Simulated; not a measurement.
Saddle point of C2H11NSi, singlet (C₂H₉NSi (CN[SiH2]C) + H₂ → CH₆Si ([CH3][SiH3]) + CH₅N ([CH3][NH2]); bonds formed: Si1–H8, N2–H7; bonds broken: Si1–N2, H7–H8), PBE0-D4/def2-TZVP structure:

```
atom    x (Å)    y (Å)    z (Å)
 Si1  -0.5800   0.5498   0.2577
  N2   0.5110  -0.7448  -0.5424
  C3   0.7035  -0.5964  -1.9818
  H4  -0.5667   1.8731  -0.4118
  H5  -1.8680  -0.0411  -0.2939
  C6  -0.8072   0.3977   2.1069
  H7   1.2809  -0.0960   0.0910
  H8   1.2741   0.9342   0.6423
  H9   0.2952  -1.7001  -0.2728
 H10  -0.2462  -0.6499  -2.5193
 H11   1.1517   0.3834  -2.1641
 H12   1.3790  -1.3610  -2.3676
 H13  -0.3557  -0.5372   2.4537
 H14  -0.3046   1.2114   2.6304
 H15  -1.8671   0.3769   2.3720
```

Energies are electronic, without zero-point energy. Barriers and step energies count from the start structure reached by relaxing down the imaginary mode; all methods use the PBE0-D4 structures, on which another method's saddle can fall below an end. Basis: def2-TZVPP, with def2-QZVPP for the basis limit; cores frozen in the correlated methods. B3LYP uses VWN-RPA correlation. Extrapolation: Hartree–Fock as exp(−7.88 √X), correlation as X^−2.97.

```
      method  barrier (kJ/mol)  step energy (kJ/mol)
       SPW92                 ?                  16.6
      PBE-D4             163.5                  17.0
     BLYP-D4             185.1                  21.5
   r2SCAN-D4             178.1                  21.1
      B97M-V                 ?                  15.1
     PBE0-D4             175.5                  16.0
    B3LYP-D4             193.2                  19.6
  r2SCAN0-D4             185.4                  19.3
    BHLYP-D4             208.3                  17.7
CAM-B3LYP-D4             196.2                  18.6
     wB97X-V             195.3                  17.0
     wB97M-V             192.0                  18.3
      B2PLYP             201.2                  19.4
    PBE-QIDH             189.9                  19.0
  RPA on PBE             199.9                  15.8
          HF             250.9                  11.2
         MP2                 ?                  25.5
        CCSD             206.4                  15.6
     CCSD(T)             198.9                  17.8
```

Q: Fill in the withheld barriers. (To be estimated.)

A: By the calculation: MP2 199.6; SPW92 129.7; B97M-V 179.8 kJ/mol. Each is the energy of the saddle less that of the start structure, by the same method.

For comparison, the barrier by CCSD(T) at an estimated basis limit (MP2 extrapolated from triple and quadruple zeta, plus CCSD(T) − MP2 in triple zeta) is 198.9 kJ/mol.

No T1 diagnostic of these runs exceeds 0.011.

Labels in which every atom is bracketed show which atoms are joined, not bond orders.

For scale, one of the runs: CCSD(T)/def2-TZVPP, 289 basis functions, launched by `dft run in.yaml --threads 8 --pin off --events-out ev --progress --plain --max-ram 19148MiB`. Hardware: 8 CPU threads of an Intel Xeon 6975P-C, shared host. Wall time 27 s; peak host memory 9.8 GiB.
